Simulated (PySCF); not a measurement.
benzonitrile (C7H5N), singlet, at a GFN2-xTB geometry.

PySCF was given this input:
```python
from pyscf import gto, scf, dft

mol = gto.Mole()
mol.atom = '''
    N     3.11954950    0.55509879    0.02098944
    C     1.99092193    0.35426857    0.01339563
    C     0.59841258    0.10648271    0.00402633
    C    -0.29759092    1.17226289    0.09170135
    C    -1.65657157    0.92270395    0.08196575
    C    -2.12584534   -0.37827711   -0.01430344
    C    -1.23539287   -1.43730580   -0.10142392
    C     0.12626512   -1.20274894   -0.09285409
    H     0.07933305    2.18171727    0.16631022
    H    -2.35309519    1.74500709    0.14964731
    H    -3.18890940   -0.56744083   -0.02145612
    H    -1.60456936   -2.44924172   -0.17627588
    H     0.82920083   -2.02005096   -0.16019728
'''
mol.basis = 'sto-3g'
mol.verbose = 4
mol.build()

mf = dft.RKS(mol)
mf.xc = 'lda,vwn'
mf.kernel()
```

**Question.** What does this run give for the HOMO-LUMO gap, Mulliken (on the basis functions themselves) charges in atom order, dipole moment, nuclear repulsion energy, total energy?

**Answer.** 
| Quantity | Value |
|---|---|
| HOMO-LUMO gap | 5.15 eV |
| Mulliken (on the basis functions themselves) charges in atom order | N1 -0.19, C2 0.07, C3 -0.02, C4 -0.08, C5 -0.10, C6 -0.09, C7 -0.10, C8 -0.08, H9 0.12, H10 0.11, H11 0.11, H12 0.11, H13 0.12 |
| dipole moment | 3.63 D |
| nuclear repulsion energy | 301.8748 Eh |
| total energy | -317.5287 Eh |
